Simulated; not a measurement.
Results of a calculation; reference values are marked as such.
Spin polarisation of the 6d2 shell in neutral rutherfordium. Start: [Rn] 5f14 6d(up 1, down 1) 7s2; electrons of 6d are moved from spin down to spin up, other shells keep equal spins. Code: a radial shooting solver on a logarithmic mesh with Libxc functionals. Model: non-relativistic Kohn-Sham, BLYP, spin-polarised, spherical densities, point nucleus.

moment (Bohr magnetons)  E - E(0) (eV)  e(6d up) (eV)  e(6d down) (eV)  7s down minus up (eV)
0                                0.000         -4.172           -4.172                 0.000
0.5                             -0.027         -4.277           -4.058                  0.103
1                               -0.109         -4.371           -3.936                  0.204
1.5                             -0.244         -4.454           -3.808                  0.302
2                               -0.432         -4.525           -3.674                  0.396

At moment 2 the spin-polarisation energy is -0.432 eV and the 6d exchange splitting 0.851 eV, that is 0.426 eV per Bohr magneton; E = -I m^2/4 would give I = 0.432 eV.

Timing: 5 timed runs behind this needed 0.38 to 0.39 s of wall time each (median 0.39 s), on one thread (processor not recorded).
